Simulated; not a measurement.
Neutral lawrencium inside a hard spherical wall (all orbitals vanish at R), configuration held at [Rn] 5f14 7s2 7p1 and not refilled when levels cross. Calculated with a radial shooting solver on a logarithmic mesh with Libxc functionals: scalar-relativistic Kohn-Sham, LDA (Slater exchange, VWN5 correlation), spin-unpolarised, spherical densities, finite nucleus; Fermi nuclear charge, rms radius 5.95 fm (estimated from 0.836 A^(1/3) + 0.57 fm). Eigenvalues in eV, with the zero of energy where the potential of the charges vanishes at infinity; a dash marks a level that is unbound or too diffuse for the functional's potential to be trusted. A positive occupied level is held by the wall or, in an anion where self-interaction has pushed it up, behind a barrier. The pressure on the wall is -dE/dV.

R (bohr)  E (hartree)  kinetic (hartree)    e(6p)    e(5f)   e(7s)  e(6d, empty)   e(7p)  e(6f, empty)  pressure (GPa)
free      -37474.2185          46563.804  -32.668  -14.534  -6.778        -3.232  -1.995             -               0
20        -37474.2185          46563.804  -32.668  -14.534  -6.777        -3.231  -1.995         1.104        < 0.0001
15        -37474.2184          46563.806  -32.647  -14.513  -6.760        -3.213  -1.978         1.753         0.00122
12        -37474.2171          46563.814  -32.552  -14.417  -6.683        -3.129  -1.888         2.649          0.0164
10        -37474.2126          46563.839  -32.340  -14.203  -6.519        -2.944  -1.652         3.817           0.101
8         -37474.1917          46563.947  -31.746  -13.599  -6.063        -2.422  -0.867         6.112           0.774
6         -37474.0715          46564.516  -29.903  -11.699  -4.376        -0.677   2.211        11.611            8.77
4         -37473.0765          46568.511  -23.825   -5.093   5.387         6.765  18.824        29.838             197
3         -37469.8611          46581.058  -13.249    6.720  31.059        22.205  57.067        60.300            1740
2         -37446.6333          46665.611   39.834   54.994  170.59        97.997  233.40        176.34           35900
1.5       -37377.5254          46898.645   173.67   143.60  477.89        272.03  589.43        390.46          287000

Run times: 11 timed runs behind this took 0.21 to 0.27 s of wall time each (median 0.24 s), on one thread (processor not recorded).
